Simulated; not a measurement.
A nudged elastic band was laid between two geometries of C₂H₇AlClF (12 atoms, charge 0, multiplicity 1).

Method: RKS PBE0-D4/def2-SVP.

- movable images: 5
- climbing image: yes
- spring: 5.0 eV/Å²
- optimiser: quadratic models (default)
- start path: through a guess of the saddle point
- force threshold: 0.03 eV/Å
- iteration limit: 60
- end points: relaxed

First end point:

```xyz
12
Properties=species:S:1:pos:R:3
Al 0.011 0.107 -0.083
F 0.006 -0.088 1.632
C 1.755 -0.082 -0.921
H 1.971 -1.141 -1.143
H 1.812 0.464 -1.877
H 2.565 0.286 -0.271
C -1.742 -0.019 -0.913
H -2.074 -1.072 -0.965
H -2.505 0.531 -0.337
H -1.746 0.374 -1.943
Cl 0.073 2.610 0.851
H 0.045 1.631 1.739
```

Last end point:

```xyz
12
Properties=species:S:1:pos:R:3
Al 0.020 0.573 -0.278
F 0.007 0.098 1.706
C 1.750 -0.038 -0.919
H 1.791 -1.136 -1.018
H 1.963 0.381 -1.917
H 2.573 0.274 -0.256
C -1.738 0.033 -0.909
H -1.863 -1.063 -0.882
H -2.549 0.481 -0.315
H -1.890 0.345 -1.956
Cl 0.070 2.605 0.617
H 0.035 1.048 1.894
```

(1) Which bonds break or form, and what moves?

(2) Give the energies along the band, and the barrier.

(3) What is the geometry of the highest image?

(4) What are the harmonic wavenumbers there?

Results:

(1) Bonds broken: Cl11–H12. Bonds formed: F2–H12.

(2) The forces met the threshold. The highest image is number 2 of 0 to 6, 1.0 kcal/mol above the first end and 4.0 kcal/mol above the last; the last end lies 3.0 kcal/mol below the first. A vibrational analysis at the climbing image gives one clearly imaginary mode, 354i cm⁻¹: a first-order saddle point. The orbitals stay closed-shell, which can raise the energy where a bond breaks towards radicals; this wasn't checked here.

| image | path coordinate (Å) | energy (kcal/mol) | Cl11–H12 (Å) | F2–H12 (Å) |
| --- | --- | --- | --- | --- |
| 0 | 0.00 | 0.0 | 1.32 | 1.72 |
| 1 | 0.27 | 0.1 | 1.34 | 1.59 |
| 2 | 0.54 | 1.0 | 1.46 | 1.29 |
| 3 | 0.75 | -0.4 | 1.64 | 1.09 |
| 4 | 0.95 | -2.4 | 1.84 | 1.00 |
| 5 | 1.15 | -3.0 | 1.99 | 0.97 |
| 6 | 1.35 | -3.0 | 2.01 | 0.97 |

(3) 
```xyz
12
Properties=species:S:1:pos:R:3
Al 0.014 0.292 -0.140
F 0.008 0.102 1.663
C 1.761 -0.077 -0.900
H 1.917 -1.161 -1.037
H 1.876 0.392 -1.892
H 2.575 0.296 -0.258
C -1.747 0.000 -0.904
H -1.950 -1.076 -1.040
H -2.545 0.409 -0.265
H -1.839 0.472 -1.896
Cl 0.063 2.561 0.784
H 0.036 1.389 1.652
```

(4) 354i, 69, 78, 108, 145, 169, 193, 328, 534, 580, 603, 617, 663, 729, 730, 839, 974, 1219, 1220, 1417, 1421, 1425, 1427, 1541, 3047, 3048, 3143, 3144, 3158, 3158 cm⁻¹.

The run took 2.3 min on 4 threads of Intel(R) Xeon(R) 6975P-C (Granite Rapids) (shared host), peak memory 0.28 GiB.
